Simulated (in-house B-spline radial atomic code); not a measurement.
A calculation on Fr3+: its settings, and results tabulated from the run. Level of theory: Dirac-Kohn-Sham PBE0, spherical fractional occupations, Fermi nucleus of rms radius 5.6951 fm; calculated with a B-spline radial code for spherical atoms.

Command:
```bash
python run_scf.py task.json out
```
Settings (nuclear radius in fm, mass in u):
```
Z                87
configuration    [Xe] 4f14 5d10 6s2 6p4
hamiltonian      dirac
method           pbe0
spin_polarised   False
nucleus          fermi
rms_radius       5.6951
atomic_mass      223.01973
speed_of_light   137.035999084
```

Output (hartree, bohr):
```
 radial grid: 77 intervals, B-splines of order 8, outer radius 51.8919 bohr

 iter        energy (Eh)    residual
    1      -24312.620296    1.23e+00
    2      -24314.657104    8.68e-02
    3      -24314.856050    3.37e-02
    4      -24314.876455    1.47e-02
    5      -24314.878506    3.37e-03
    6      -24314.878813    5.81e-04
    7      -24314.878819    5.20e-05
    8      -24314.878819    1.09e-05
    9      -24314.878819    3.33e-07

 total energy                    -24314.87882
 kinetic                           28941.5189
 electron-nucleus                 -61958.5691
 Hartree                            9132.7652
 exact exchange                     -105.3202
 exchange-correlation               -325.2737

 first-order corrections (not in the total)
   Gaunt                            34.3107
   retardation                      -3.6330
   frequency dependence             -0.7531
   self-energy                      26.7541
   Uehling                          -6.1465
   Wichmann-Kroll                    0.3058
   recoil                            0.0349

 orbital      occ     eigenvalue          <r>       <r^2>       <1/r>       <r^4>     <1/r^3>       r_max    small
 1s1/2      2.000     -3723.1920    0.0148044 0.000305761     111.265 2.62769e-07           -    0.008955  1.12e-01
 2s1/2      2.000      -682.9607    0.0614803  0.00454502     27.8195 3.66455e-05           -     0.05276  2.61e-02
 2p1/2      2.000      -657.4296    0.0501271  0.00316692     27.7736  2.1297e-05           -     0.03817  2.62e-02
 2p3/2      4.000      -550.4950    0.0596734  0.00433864     21.3617 3.69816e-05     28859.3     0.04646  2.26e-02
 3s1/2      2.000      -169.9523     0.159811   0.0293761     10.1765   0.0013093           -      0.1486  8.88e-03
 3p1/2      2.000      -158.3087     0.150605   0.0265449     10.0859  0.00112257           -       0.138  8.83e-03
 3p3/2      4.000      -133.9744     0.167869   0.0327519     8.40134  0.00168127     7004.23      0.1546  7.79e-03
 3d3/2      4.000      -115.0809     0.145324   0.0247872     8.29826  0.00108382     1234.91      0.1195  7.67e-03
 3d5/2      6.000      -110.0202     0.150497    0.026455     7.93954  0.00121967     980.297       0.124  7.40e-03
 4s1/2      2.000       -42.2996     0.349983    0.138383     4.34206   0.0275194           -      0.3322  3.13e-03
 4p1/2      2.000       -37.1242     0.349555     0.13915      4.2331    0.028497           -      0.3288  3.04e-03
 4p3/2      4.000       -30.9475     0.384541    0.168013     3.65816   0.0413772     1783.83      0.3615  2.64e-03
 4d3/2      4.000       -22.5613     0.384677    0.170697     3.46902   0.0453684     291.144      0.3508  2.44e-03
 4d5/2      6.000       -21.4092     0.395578    0.180276     3.34356   0.0504986     225.436      0.3605  2.33e-03
 5s1/2      2.000        -9.4226     0.751977    0.632346     1.86564    0.565637           -      0.7059  9.22e-04
 5p1/2      2.000        -7.4982     0.790521     0.70222     1.75162    0.712613           -      0.7321  8.34e-04
 5p3/2      4.000        -6.1740     0.871379    0.852918      1.5432     1.05342     375.259      0.8041  7.06e-04
 4f5/2      6.000       -10.4336     0.394114    0.183487     3.04404   0.0622376      52.878      0.3124  1.98e-03
 4f7/2      8.000       -10.1517     0.399777    0.188671     2.99668   0.0657159     49.8255      0.3168  1.94e-03
 5d3/2      4.000        -3.3586      1.01138     1.16574     1.30402     2.10879     47.4014       0.892  5.25e-04
 5d5/2      6.000        -3.1725      1.04301     1.23989     1.25807      2.3894     36.0779      0.9178  4.96e-04
 6s1/2      2.000        -2.0782      1.71645     3.28591    0.763148     15.4324           -       1.568  2.04e-04
 6p1/2      1.333        -1.5243      1.93225     4.17862    0.670248     25.4435           -       1.737  1.60e-04
 6p3/2      2.667        -1.3191      2.13996     5.11783    0.595772     37.9893     56.5699       1.927  1.31e-04

 Slater integrals (Eh)
   F0(6s1/2,6s1/2)               0.523704
   F0(6s1/2,6p1/2)               0.491360
   G1(6s1/2,6p1/2)               0.335982
   F0(6s1/2,6p3/2)               0.460889
   G1(6s1/2,6p3/2)               0.279640
   F0(6p1/2,6p1/2)               0.465553
   F0(6p1/2,6p3/2)               0.440572
   G2(6p1/2,6p3/2)               0.233351
   F0(6p3/2,6p3/2)               0.420413
   F2(6p3/2,6p3/2)               0.231744
```

Cost of the run: 2.9 s on 1 thread of Arm Neoverse V1, with other jobs on the host.

For the Dirac Hamiltonian the kinetic term is c α·p + (β - 1)c².

Caution: exact exchange at fractional occupations of open shells leaves self-interaction of up to several eV.
